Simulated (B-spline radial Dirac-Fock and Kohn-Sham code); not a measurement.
**Binding energies of I⁵⁺**

System: I⁵⁺ in the configuration 1s2 2s2 2p6 3s2 3p6 3d10 4s2 4p6 4d10 5s2, inside a Watson sphere of charge -5 and radius 1.8 Å (a model of the Madelung potential; inside it an electron's potential energy is raised by 40.0 eV); nuclear rms radius 4.75 fm (A = 127).

Input of the calculation (task.json; shells as n, l, electrons):

```json
{"items": [{
  "Z": 53,
  "q": 5,
  "cfg": [[1, 0, 2], [2, 0, 2], [2, 1, 6], [3, 0, 2], [3, 1, 6], [3, 2, 10], [4, 0, 2], [4, 1, 6], [4, 2, 10], [5, 0, 2]],
  "A": 127,
  "rrms": 4.75,
  "watson": [-5, 1.8],
  "do": ["binding"]
}]}
```

Command: `python xray_run.py task.json out`

Level of theory: multi-electron Dirac-Fock with separately optimised hole states, Breit and Lamb-shift corrections added in first order; a radial atomic solver. Correlation energy is missing from these numbers. Energies are counted from the vacuum level.

All terms are in eV, carry their sign (relaxation lowers the binding energy) and add up to the binding energy; ⟨r⟩ is the mean radius of the orbital in the initial state.

| subshell | −ε (Koopmans) | relaxation | Gaunt | retardation | QED | binding energy | ⟨r⟩ (bohr) |
| --- | --- | --- | --- | --- | --- | --- | --- |
| K | 33381.5 | -64.53 | -83.68 | 6.79 | -39.19 | 33200.8 | 0.027 |
| L1 | 5272.4 | -33.39 | -7.77 | 0.46 | -4.94 | 5226.7 | 0.117 |
| L2 | 4933.9 | -36.99 | -13.88 | 1.55 | 0.35 | 4884.9 | 0.099 |
| L3 | 4633.9 | -35.64 | -9.94 | 1.86 | -0.20 | 4590.0 | 0.104 |
| M1 | 1122.1 | -13.12 | -1.10 | 0.04 | -1.01 | 1106.9 | 0.312 |
| M2 | 981.0 | -13.68 | -2.14 | 0.22 | 0.07 | 965.5 | 0.303 |
| M3 | 923.0 | -13.13 | -1.40 | 0.29 | -0.03 | 908.7 | 0.314 |
| M4 | 677.7 | -14.73 | -0.64 | 0.03 | 0.10 | 662.5 | 0.285 |
| M5 | 665.7 | -14.50 | -0.32 | 0.04 | 0.07 | 651.0 | 0.289 |
| N1 | 229.7 | -3.22 | -0.18 | 0.01 | -0.20 | 226.1 | 0.740 |
| N2 | 178.0 | -3.05 | -0.36 | 0.04 | 0.02 | 174.6 | 0.774 |
| N3 | 166.6 | -2.84 | -0.21 | 0.05 | 0.00 | 163.6 | 0.800 |
| N4 | 81.86 | -2.35 | -0.04 | 0.00 | 0.02 | 79.50 | 0.900 |
| N5 | 80.02 | -2.27 | 0.01 | 0.00 | 0.02 | 77.78 | 0.911 |
| O1 | 32.56 | -0.23 | -0.03 | 0.00 | -0.03 | 32.27 | 1.780 |

For the deepest level, K (1s), the Breit terms make up -0.232 % of the binding energy, QED -0.118 % and orbital relaxation -0.194 %.

Spin-orbit splittings: 2p 294.9 eV, 3p 56.72 eV, 3d 11.50 eV, 4p 11.07 eV, 4d 1.72 eV.
